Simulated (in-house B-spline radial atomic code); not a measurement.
# Ionising Fr with different functionals

Computed with an all-electron radial atomic-structure program (B-spline basis): four-component Dirac-Coulomb Hamiltonian, Fermi nucleus of rms radius 5.6951 fm, spin-restricted, spherical fractional occupations for the functionals, and exact exchange of hybrids averaged over the configuration. The ionisation energy is the difference of two self-consistent energies, [Rn] 7s1 → [Xe] 4f14 5d10 6s2 6p6, without Breit or QED terms; ε is the level of the shell that loses the electron (mean over j).

| method | rung | ΔSCF (eV) | -ε(7s) (eV) |
| --- | --- | --- | --- |
| BHandHLYP | global hybrid | 4.03 | 3.11 |
| wB97X | range-separated hybrid | ? | ? |
| LC-wPBE | range-separated hybrid | 3.88 | 4.00 |
| HSE06 | range-separated hybrid | ? | ? |

Task: What does HSE06 give?

Result: ΔSCF 3.99 eV, and -ε(7s) = 2.33 eV.

Task: What does wB97X give?

Result: ΔSCF 4.06 eV, and -ε(7s) = 4.25 eV.

Task: Among the functionals, which spreads more, the ΔSCF values or the orbital energies?

Result: The orbital energies: ΔSCF values span about 0.18 eV and the orbital energies 1.93 eV; here energy differences depend much less on the functional than eigenvalues do.

Task: How do they compare with the NIST value?

Result: NIST lists 4.073 eV (measured, ground level to ground level). Errors run from -0.19 to -0.01 eV; wB97X is closest (-0.01 eV), but part of that can be cancellation, since the calculations leave out Breit-QED terms, spin polarisation.

Cost: 4 timed runs behind this took 4.3 to 21 s of wall time each, on one thread (processor not recorded).
